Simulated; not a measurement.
A set of 12 reactions (substitution), with CCSD(T)/CBS values in kJ/mol:

```json
{"reaction": "`CB(Cl)CN` + `C#CNC` → `C#CN(C)CN` + `CBCl`", "ΔE": "37.0"}
{"reaction": "`CC(=N)BO` + `OBS` → `CC(=N)SBO` + `BO`", "ΔE": "31.7"}
{"reaction": "`C[SiH]([AlH2])Cl` + `FB(Cl)[SeH]` → `C[Se]B(F)Cl` + `[AlH2][SiH2]Cl`", "ΔE": "42.4"}
{"reaction": "`CC1(Cl)CB1F` + `COB(O)F` → `COB(F)OC` + `FB1CC1Cl`", "ΔE": "69.6"}
{"reaction": "`C[Se][SiH2]Cl` + `[OH][GaH2]` → `C[O][GaH2]` + `Cl[SiH2][SeH]`", "ΔE": "62.7"}
{"reaction": "`CC(=N)BO` + CH₃SH → `CSC(=N)BO` + CH₄", "ΔE": "-34.1"}
{"reaction": "`[SiH3]CC=S` + NH₃ → `NC[SiH3]` + `C=S`", "ΔE": "84.2"}
{"reaction": "`CC[CH2][SnH3]` + H₂S → `SC[CH2][SnH3]` + CH₄", "ΔE": "1.9"}
{"reaction": "`CC/C=C/N` + NH₃ → `N/C=C\\N` + `CC`", "ΔE": "22.6"}
{"reaction": "`C=[C](F)[InH][CH3]` + `F[SiH2]N[SiH3]` → `CN([SiH3])[SiH2]F` + `C=[C](F)[InH2]`", "ΔE": "71.5"}
{"reaction": "`C=C(C)[CH]1[O][AlH]1` + H–F → `F[CH]1[O][AlH]1` + `C=CC`", "ΔE": "55.6"}
{"reaction": "`C=C(C)CC(C)(C)C` + H–F → `CC(C)(C)F` + `C=C(C)C`", "ΔE": "13.9"}
```

Isolated molecules relaxed with PBE0-D4/def2-TZVP; ΔE leaves out vibrations. CCSD(T)/CBS is the MP2 limit (def2-TZVPP, def2-QZVPP) plus CCSD(T) − MP2 in def2-TZVPP, frozen cores. This one scheme is used for every species. Double bonds are as drawn, so ΔE can hold a change between cis and trans. DFT in def2-TZVPP. B3LYP here is the variant with VWN-RPA as its local correlation; programs differ in this. def2 core potentials past Kr. For Ga, In, Se, Sn outer-core shells are correlated without core-valence functions, which leaves a few kJ/mol of doubt a bond. Scalar relativity is left out up to krypton. Each species was taken in one conformer, which may not be the lowest.

Q: Give the mean, mean absolute and largest difference (level minus CCSD(T)/CBS, kJ/mol) for: PBE-D4, r2SCAN-D4, B3LYP-D4, ωB97X-V, B2PLYP, B3LYP, HF/def2-TZVPP, MP2/def2-TZVPP, SCS-MP2/def2-TZVPP, CCSD(T)/def2-TZVPP, MP2/def2-QZVPP, SCS-MP2/def2-QZVPP, MP2/CBS(def2), CCSD/CBS(def2). (Estimate.)

A: the program gave:
```csv
level,mean,mean absolute,largest
PBE-D4,-6.3,7.5,-17.9
r2SCAN-D4,-5.6,7.7,-23.1
B3LYP-D4,-6.7,6.8,-20.5
ωB97X-V,-5.8,6.3,-19.5
B2PLYP,-5.6,5.6,-25.3
B3LYP,-9.4,9.9,-45.3
HF/def2-TZVPP,-8.5,16.1,-53.6
MP2/def2-TZVPP,2.7,5.8,14.3
SCS-MP2/def2-TZVPP,-1.3,1.7,-7.0
CCSD(T)/def2-TZVPP,-1.1,2.3,-4.4
MP2/def2-QZVPP,3.4,6.6,15.1
SCS-MP2/def2-QZVPP,-0.5,1.3,-4.3
MP2/CBS(def2),3.9,7.2,15.6
CCSD/CBS(def2),-0.1,2.9,7.8
```

The largest T1 diagnostic in the set is 0.017, for `F[CH]1[O][AlH]1` (customary mark 0.02).

CCSD(T)/CBS is a level of theory with its own doubt, and the functionals carry their triple-zeta basis error, so these figures describe this set and don't rank the functionals.

Wall-clock times of runs on species here (2 to 24 atoms): PBE-D4/def2-TZVPP single point (44 runs), 0.2 to 4.9 s each on 2 to 4 threads, plus one NVIDIA H100 GPU for one of the runs; r2SCAN-D4/def2-TZVPP single point (44 runs), 0.45 to 12 s each on 2 to 4 threads, plus one NVIDIA H100 GPU for one of the runs; PBE0-D4/def2-TZVP relaxation (44 runs), 0.6 to 98 s each on 2 to 4 threads, plus one NVIDIA H100 GPU for 2 of the runs; PBE0-D4/def2-TZVP vibrational analysis (34 runs), 1.2 s to 3.8 min each on 2 to 4 threads, plus one NVIDIA H100 GPU for one of the runs. They ran on various AMD EPYC, Arm Neoverse and Intel Xeon processors (where recorded). Some hosts and some GPUs were shared, so the times are rough. The program was a development build.
